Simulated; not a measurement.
Numerical settings for neutral dubnium, [Rn] 5f14 6d3 7s2. Method: Dirac Kohn-Sham, PBE, spin-unpolarised, spherical densities, point nucleus; open shells fill j = l - 1/2 first; computed with a radial shooting solver on a logarithmic mesh with Libxc functionals. The defaults (mesh step 0.008 in ln r, mesh end at 40 bohr or more with all orbitals vanishing there, Anderson mixing 0.5 over 9 steps, residual threshold near 1e-9 with the energy settled to 1e-9 hartree or 1e-11 of itself, here a cap of 95 iterations) give E = -39793.065 hartree and 6d3/2 at -3.186 eV in 15 iterations. Run on one thread of a shared host, so times are rough (Intel(R) Xeon(R) Platinum 8488C): 0.32 s of CPU time, 0.32 s wall, 15 iterations on 2728 mesh points. Changes against that run (0 stands for a change within the tolerance of the run):

| setting | iterations | converged | E (mhartree) | e(6d3/2) (meV) | CPU (s) |
|---|---|---|---|---|---|
| mesh step in ln r 0.12 | 4 | no | diverged | - | 0.01 |
| mesh step in ln r 0.02 | 15 | yes | +0.00304 | 0 | 0.13 |
| mesh step in ln r 0.012 | 15 | yes | 0 | 0 | 0.21 |
| mesh end (bohr) 400 | 15 | yes | 0 | 0 | 0.29 |
| mesh end (bohr) 20 | 15 | yes | 0 | +0.00451 | 0.27 |
| residual threshold 1e-16 | 95 | no | 0 | 0 | 0.78 |
| residual threshold 0.01 | 11 | yes | 0 | +0.0968 | 0.23 |
| mixing 0.01 | 47 | yes | 0 | 0 | 0.71 |
| linear mixing, mixing 0.5 | 31 | yes | 0 | 0 | 0.46 |
| linear mixing, mixing 0.05 | 95 | no | +0.0712 | -15.1 | 1.6 |
| mixing history 20 | 21 | yes | 0 | 0 | 0.4 |
| iteration cap 3 | 3 | no | +105 | -128 | 0.11 |

No run marked as converged misses the energy by more than 1 mhartree. A mesh that ends early acts as a hard wall.
